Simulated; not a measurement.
## Molecular dynamics of Pb16NO

input.yaml

```yaml
crystal:
  lattice:
    - [9.9, 0.0, 0.0]
    - [0.0, 7.000357, 0.0]
    - [0.0, 0.0, 16.250268]
  atoms:
    - { symbol: Pb, position: [0.25, 0.25, 0.0615374] }
    - { symbol: Pb, position: [0.75, 0.25, 0.0615374] }
    - { symbol: Pb, position: [0.25, 0.75, 0.0615374] }
    - { symbol: Pb, position: [0.75, 0.75, 0.0615374] }
    - { symbol: Pb, position: [0.00389304, 0.00168261, 0.14238614] }
    - { symbol: Pb, position: [0.50649193, 0.00236729, 0.14430636] }
    - { symbol: Pb, position: [0.00211995, 0.50289574, 0.13834963] }
    - { symbol: Pb, position: [0.48811362, 0.50127896, 0.13535584] }
    - { symbol: Pb, position: [0.26193755, 0.23855546, 0.25149169] }
    - { symbol: Pb, position: [0.76933009, 0.25230444, 0.25026796] }
    - { symbol: Pb, position: [0.27592005, 0.75019278, 0.25413965] }
    - { symbol: Pb, position: [0.77473677, 0.7555664, 0.25373562] }
    - { symbol: Pb, position: [0.0083424, 0.00464676, 0.33906708] }
    - { symbol: Pb, position: [0.52213638, 0.01255688, 0.3389888] }
    - { symbol: Pb, position: [0.028016, 0.50447663, 0.32906201] }
    - { symbol: Pb, position: [0.52327217, 0.50201416, 0.32416362] }
    - { symbol: "N", position: [0.76750729, 0.11483172, 0.40374915] }
    - { symbol: O, position: [0.76583827, 0.21513563, 0.46251426] }
basis:
  ecutwfc: 420.0
kpoints:
  mp_grid: { grid: [1, 2, 1] }
hamiltonian:
  xc: pbesol
scf:
  occupations: { method: fermi_dirac, width: 0.05 }
  lower_state_search: "off"
md:
  timestep: 1
  n_steps: 90
  ensemble: nve
  temperature: 1000.0
  initial_velocities: maxwell_boltzmann
  seed: 574720
  constraints: [{ sites: [0, 1, 2, 3] }]
```

Command:

```bash
$ dft run input.yaml --threads 2 --pin off --max-ram 5120MiB --backend cpu --events-out ev --progress --plain --runs-dir out
```

It starts from a partly relaxed structure (largest force component 0.06 eV/Å).

Output, in part (step lines):

```
md step     0: t =     0.00 fs  T =  1000.0 K  F+E_penalty+E_count = -189012.14830584 eV  E_kin = 1.809640 eV  conserved = -189010.33866586 eV  (10 SCF iters)
md step     1: t =     1.00 fs  T =   998.7 K  F+E_penalty+E_count = -189012.14592509 eV  E_kin = 1.807287 eV  conserved = -189010.33863781 eV  (7 SCF iters)
md step     2: t =     2.00 fs  T =   995.1 K  F+E_penalty+E_count = -189012.13932165 eV  E_kin = 1.800792 eV  conserved = -189010.33852981 eV  (7 SCF iters)
md step     3: t =     3.00 fs  T =   990.2 K  F+E_penalty+E_count = -189012.13024112 eV  E_kin = 1.791865 eV  conserved = -189010.33837572 eV  (7 SCF iters)
md step     4: t =     4.00 fs  T =   985.2 K  F+E_penalty+E_count = -189012.12111292 eV  E_kin = 1.782876 eV  conserved = -189010.33823699 eV  (7 SCF iters)
md step     5: t =     5.00 fs  T =   981.4 K  F+E_penalty+E_count = -189012.11410036 eV  E_kin = 1.775926 eV  conserved = -189010.33817479 eV  (4 SCF iters)
md step     6: t =     6.00 fs  T =   979.2 K  F+E_penalty+E_count = -189012.11017281 eV  E_kin = 1.771956 eV  conserved = -189010.33821686 eV  (3 SCF iters)
md step     7: t =     7.00 fs  T =   978.3 K  F+E_penalty+E_count = -189012.10868823 eV  E_kin = 1.770347 eV  conserved = -189010.33834157 eV  (3 SCF iters)
[... lines left out ...]
md step    89: t =    89.00 fs  T =   480.7 K  F+E_penalty+E_count = -189011.20846772 eV  E_kin = 0.869926 eV  conserved = -189010.33854202 eV  (4 SCF iters)
md step    90: t =    90.00 fs  T =   475.7 K  F+E_penalty+E_count = -189011.19934559 eV  E_kin = 0.860928 eV  conserved = -189010.33841756 eV  (7 SCF iters)
```

The steps, from the saved trajectory:

```json
{"time (fs)": "0.0", "T (K)": "1000", "potential energy less start (eV)": "0.000", "conserved less start (meV/atom)": "0.00"}
{"time (fs)": "3.0", "T (K)": "990", "potential energy less start (eV)": "0.018", "conserved less start (meV/atom)": "0.02"}
{"time (fs)": "6.0", "T (K)": "979", "potential energy less start (eV)": "0.038", "conserved less start (meV/atom)": "0.02"}
{"time (fs)": "9.0", "T (K)": "976", "potential energy less start (eV)": "0.043", "conserved less start (meV/atom)": "0.00"}
{"time (fs)": "12.0", "T (K)": "959", "potential energy less start (eV)": "0.075", "conserved less start (meV/atom)": "0.01"}
{"time (fs)": "15.0", "T (K)": "932", "potential energy less start (eV)": "0.124", "conserved less start (meV/atom)": "0.03"}
{"time (fs)": "18.0", "T (K)": "914", "potential energy less start (eV)": "0.156", "conserved less start (meV/atom)": "0.02"}
{"time (fs)": "21.0", "T (K)": "901", "potential energy less start (eV)": "0.179", "conserved less start (meV/atom)": "0.01"}
{"time (fs)": "24.0", "T (K)": "876", "potential energy less start (eV)": "0.224", "conserved less start (meV/atom)": "0.01"}
{"time (fs)": "27.0", "T (K)": "851", "potential energy less start (eV)": "0.271", "conserved less start (meV/atom)": "0.03"}
{"time (fs)": "30.0", "T (K)": "841", "potential energy less start (eV)": "0.287", "conserved less start (meV/atom)": "0.01"}
{"time (fs)": "33.0", "T (K)": "828", "potential energy less start (eV)": "0.311", "conserved less start (meV/atom)": "0.01"}
{"time (fs)": "36.0", "T (K)": "803", "potential energy less start (eV)": "0.357", "conserved less start (meV/atom)": "0.02"}
{"time (fs)": "39.0", "T (K)": "784", "potential energy less start (eV)": "0.391", "conserved less start (meV/atom)": "0.03"}
{"time (fs)": "42.0", "T (K)": "776", "potential energy less start (eV)": "0.406", "conserved less start (meV/atom)": "0.01"}
{"time (fs)": "45.0", "T (K)": "759", "potential energy less start (eV)": "0.437", "conserved less start (meV/atom)": "0.00"}
{"time (fs)": "48.0", "T (K)": "728", "potential energy less start (eV)": "0.492", "conserved less start (meV/atom)": "0.02"}
{"time (fs)": "51.0", "T (K)": "705", "potential energy less start (eV)": "0.535", "conserved less start (meV/atom)": "0.02"}
{"time (fs)": "54.0", "T (K)": "683", "potential energy less start (eV)": "0.574", "conserved less start (meV/atom)": "0.00"}
{"time (fs)": "57.0", "T (K)": "648", "potential energy less start (eV)": "0.638", "conserved less start (meV/atom)": "0.02"}
{"time (fs)": "60.0", "T (K)": "613", "potential energy less start (eV)": "0.701", "conserved less start (meV/atom)": "0.03"}
{"time (fs)": "63.0", "T (K)": "592", "potential energy less start (eV)": "0.739", "conserved less start (meV/atom)": "0.02"}
{"time (fs)": "66.0", "T (K)": "573", "potential energy less start (eV)": "0.772", "conserved less start (meV/atom)": "0.01"}
{"time (fs)": "69.0", "T (K)": "543", "potential energy less start (eV)": "0.827", "conserved less start (meV/atom)": "0.02"}
{"time (fs)": "72.0", "T (K)": "522", "potential energy less start (eV)": "0.865", "conserved less start (meV/atom)": "0.03"}
{"time (fs)": "75.0", "T (K)": "517", "potential energy less start (eV)": "0.874", "conserved less start (meV/atom)": "0.01"}
{"time (fs)": "78.0", "T (K)": "505", "potential energy less start (eV)": "0.897", "conserved less start (meV/atom)": "0.01"}
{"time (fs)": "81.0", "T (K)": "487", "potential energy less start (eV)": "0.928", "conserved less start (meV/atom)": "0.03"}
{"time (fs)": "84.0", "T (K)": "483", "potential energy less start (eV)": "0.936", "conserved less start (meV/atom)": "0.02"}
{"time (fs)": "87.0", "T (K)": "486", "potential energy less start (eV)": "0.930", "conserved less start (meV/atom)": "0.00"}
{"time (fs)": "90.0", "T (K)": "476", "potential energy less start (eV)": "0.949", "conserved less start (meV/atom)": "0.01"}
```

All steps were run. The conserved energy stayed within 0.033 meV per atom of its start (net change 0.014 meV per atom), so the integration is sound. A run of 0.09 ps of so small a system gives no equilibrium averages. Limits of this set-up: coarse k mesh, thin slab, slab without dipole correction, odd electron count without spin, open-shell adsorbate without spin.

Mean squared displacements from the first frame to the last: Pb 0.06 Å², N 0.03 Å², O 0.19 Å².

Last frame:

```xyz
18
Lattice="9.9000 0.0000 0.0000 0.0000 7.0004 0.0000 0.0000 0.0000 16.2503" Properties=species:S:1:pos:R:3
Pb 2.475 1.750 1.000
Pb 7.425 1.750 1.000
Pb 2.475 5.250 1.000
Pb 7.425 5.250 1.000
Pb 0.096 -0.037 2.292
Pb 5.335 -0.105 2.223
Pb 0.102 3.409 2.078
Pb 4.802 3.531 2.583
Pb 2.891 1.461 4.146
Pb 7.412 1.664 3.931
Pb 2.627 5.205 4.202
Pb 7.736 5.213 4.076
Pb 0.090 0.191 5.273
Pb 5.341 -0.083 5.462
Pb 0.457 3.472 5.320
Pb 4.952 3.667 5.510
N 7.702 0.906 6.455
O 7.779 1.772 7.239
```

The run took 9.7 min on 2 threads of Arm Neoverse V2, on a shared host, peak memory 2 GiB.
